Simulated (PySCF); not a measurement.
# Cf³⁺ (californium, charge +3) across methods

[Rn] 5f9, one real determinant. Computed with PySCF 2.14 in cc-pwCVTZ-X2C (13s12p10d8f4g1h, 202 functions), with the spin-free X2C one-electron Hamiltonian (Gaussian nucleus).

```csv
method,E (hartree),mean ε 6p β (eV),mean ε 5f α (eV),mean ε 5f β (eV),Σ⟨r²⟩ (bohr²),⟨S²⟩
UHF,-32933.99495,-56.307,-42.397,-38.059,48.81,8.757
PBE,-32944.29,-50.530,-33.956,-31.282,49.11,8.752
PBE0,-32943.23,-52.329,-36.319,-33.283,48.95,8.753
LDA,-32925.23,-50.961,-34.143,-31.334,49.13,8.752
r2SCAN,-32943.03,-51.031,-34.249,-31.462,48.97,8.754
```

⟨L²⟩ = 24.04 against 30 for a pure H term, so this real determinant mixes terms. Spin-orbit coupling, absent here, splits the open shell strongly.

Run times: 5 timed runs behind this took 12 s to 2.7 min of wall time each (median 35 s), on one thread of Arm Neoverse V1. The hosts were shared with other jobs. Work shared with other runs, such as the integrals, isn't counted.
